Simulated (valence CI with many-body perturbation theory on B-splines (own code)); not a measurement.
Values are calculated unless marked as measured or tabulated.
## Ladder of approximations for Sg64+

Method: configuration interaction combined with many-body perturbation theory (CI+MBPT): six valence electrons over a frozen Dirac-Fock core [Kr], radial functions for each j: 7 s, 7 p, 8 d, 6 f, 4 g, 1 h, with the one-electron correlation potential Σ1, the two-electron term Σ2, the three-electron term Σ3, Breit, model QED; selected CI, second order for the rest, scaled by the run's own slope (own B-spline code, finite nucleus).

No measured spectrum was set against this ion. As an estimate, large intervals hold to a few tenths of a per cent, small ones and those within an open d or f shell to about a per cent. Among the levels kept, up to 610 cm⁻¹ of a level comes from second order outside the variational space, and about a tenth of that is noise between levels of different J, which matters for small intervals. The list stops below the first excitations out of the core. Only levels of the ground parity were solved; by the run's estimate the other parity begins above the list, which can be wrong where configurations are misplaced.

Each rung adds one term. CI alone is the Dirac-Coulomb CI over the frozen core; QED comes last and gives the full result, which names the levels. Energies are above (4d3/2^4 4d5/2^2) J=4 on the same rung, in cm⁻¹.

Levels are named by their leading jj configuration (3d3/2^4 stands for four electrons in 3d with j = 3/2), which in mixed levels can hold well under half, so a name can repeat and another be missing. Letters in brackets count levels of one name in rising energy.

| Level | CI alone | Σ1 | Σ2 | Σ3 | Breit | QED | Full |
| --- | --- | --- | --- | --- | --- | --- | --- |
| (4d3/2^4 4d5/2^2) J=2 | 39880 | +4 | +295 | -1313 | +2151 | -8 | 41009 |
| (4d3/2^4 4d5/2^2) J=0 | 141739 | +12 | +2978 | -2712 | +4469 | -3 | 146483 |
| (4d3/2^3 4d5/2^3) J=3 [a] | 912474 | +2162 | +4917 | +123 | -12360 | +2040 | 909356 |
| (4d3/2^3 4d5/2^3) J=4 [a] | 917039 | +2160 | +3880 | +73 | -13741 | +2031 | 911442 |
| (4d3/2^3 4d5/2^3) J=1 [a] | 936348 | +2160 | +6283 | -686 | -10864 | +2014 | 935255 |
| (4d3/2^3 4d5/2^3) J=5 | 966719 | +2174 | +1746 | -850 | -16806 | +2021 | 955005 |
| (4d3/2^3 4d5/2^3) J=6 | 973203 | +2184 | +687 | -929 | -19201 | +2023 | 957966 |
| (4d3/2^3 4d5/2^3) J=2 [a] | 997996 | +2167 | +3846 | -2579 | -12688 | +2032 | 990775 |
| (4d3/2^3 4d5/2^3) J=3 [b] | 1008810 | +2175 | +2950 | -1821 | -13953 | +2035 | 1000200 |
| (4d3/2^3 4d5/2^3) J=0 | 1047040 | +2172 | +2183 | -2387 | -12666 | +2006 | 1038340 |
| (4d3/2^3 4d5/2^3) J=1 [b] | 1078140 | +2180 | +2979 | -2945 | -10230 | +2014 | 1072140 |
| (4d3/2^3 4d5/2^3) J=4 [b] | 1086350 | +2188 | +2358 | -3249 | -14360 | +2037 | 1075330 |
| (4d3/2^3 4d5/2^3) J=3 [c] | 1089120 | +2181 | +2045 | -3231 | -12546 | +2031 | 1079600 |
| (4d3/2^3 4d5/2^3) J=2 [b] | 1089800 | +2191 | +3083 | -3140 | -12104 | +2046 | 1081880 |
| (4d3/2^2 4d5/2^4) J=2 | 1853130 | +4314 | +10951 | -987 | -24983 | +4074 | 1846500 |
| (4d3/2^2 4d5/2^4) J=0 | 1862890 | +4306 | +12108 | -657 | -23904 | +4041 | 1858780 |
| (4d3/2^2 4d5/2^4) J=4 | 1889780 | +4322 | +8784 | -1526 | -28136 | +4068 | 1877290 |

The middle columns are the shifts that each term adds.

(1) How does the ionisation energy move along the ladder, and which term matters most?

Results:

(1) CI alone 4446.8, + Σ1 4449.7, + Σ2 4454.6, + Σ3 4454.4, + Breit 4451.6, + QED 4451.6 eV. The largest step is Σ2, 4.9 eV. NIST lists 4450 ± 24 eV (theoretical).

Timing: the run behind this took 16 min of wall time on one thread of Intel Xeon at 2.3 GHz. The host was shared with other jobs.
